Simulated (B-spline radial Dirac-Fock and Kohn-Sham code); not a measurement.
# Run log: Db

ΔSCF core binding energies without Breit or QED terms, calculated with a radial B-spline solver. Keys: rel is the Hamiltonian (dirac, or spin-free x2c and nr, where L3 and M5 stand for the whole 2p and 3d shells), method is hf or an exchange,correlation pair (spin-unpolarised, also for the hole states), nuc the nuclear model, radius_factor scales its radius, rmax is the box in bohr, h the logarithmic mesh step, order the B-spline order, points the quadrature points per cell, c_factor scales the speed of light, and damp, ndamp, maxit and tol steer the iteration. The run stops when the commutator error falls below 10·tol·max(1, Z/10), or the numerical noise floor, and the energy has settled to about 1e-8 Ha; the virial ratio is −V/T.

Input (task.json):

```json
{"items": [{"Z": 105, "q": 0, "cfg": [[1, 0, 2], [2, 0, 2], [2, 1, 6], [3, 0, 2], [3, 1, 6], [3, 2, 10], [4, 0, 2], [4, 1, 6], [4, 2, 10], [4, 3, 14], [5, 0, 2], [5, 1, 6], [5, 2, 10], [5, 3, 14], [6, 0, 2], [6, 1, 6], [6, 2, 3], [7, 0, 2]], "A": 268, "rrms": 5.9599, "do": "settings", "holes": ["K", "L3", "M5"],
  "settings": [{"rel": "dirac", "method": "hf", "nuc": "fermi", "radius_factor": 1.0, "rmax": 45.0, "h": 0.3, "order": 8, "points": 10, "c_factor": 1.0, "maxit": 93, "damp": 0.97, "ndamp": 100, "tol": 1e-08}]}]}
```

Command: `python xray2_run.py task.json out`

Ground-state iterations:

```
iter   energy (Ha)        error
   1   -39692.96070173  6.53e+00
   2   -39696.55216016  4.20e-01
   3   -39696.75336616  4.00e-01
   4   -39696.92706804  3.80e-01
   5   -39697.07737916  3.62e-01
   6   -39697.20771940  3.45e-01
   7   -39697.32095092  3.28e-01
   8   -39697.41948252  3.13e-01
   9   -39697.50535123  2.98e-01
  10   -39697.58028689  2.84e-01
  11   -39697.64576379  2.70e-01
  12   -39697.70304249  2.58e-01
  13   -39697.75320381  2.47e-01
  14   -39697.79717682  2.37e-01
  15   -39697.83576190  2.28e-01
  23   -39698.01677614  1.66e-01
  31   -39698.08384288  1.22e-01
  39   -39698.10983225  9.03e-02
  47   -39698.12036774  6.72e-02
  55   -39698.12484405  5.01e-02
  63   -39698.12683885  3.76e-02
  71   -39698.12776957  2.82e-02
  79   -39698.12822237  2.12e-02
  87   -39698.12845082  1.60e-02
  93   -39698.12854665  1.30e-02
```

The ground state had not converged after 93 iterations, with total energy -39698.12855 Ha, virial ratio 1.74843 and highest orbital energy -6.09 eV. ΔSCF binding energies: K (1s) 161916.1 eV, L3 (2p3/2) 23487.7 eV, M5 (3d5/2) 5169.0 eV (not all states converged, so these are not final).

**Question.** One setting is unsound. Which, and why?

**Answer.** damp is so close to 1 that the orbitals hardly move in each step. With the default settings (Dirac Hartree-Fock): The ground state converged in 12 iterations, with total energy -39698.12871 Ha, virial ratio 1.74837 and highest orbital energy -6.09 eV. ΔSCF binding energies: K (1s) 161916.1 eV, L3 (2p3/2) 23487.7 eV, M5 (3d5/2) 5169.0 eV.
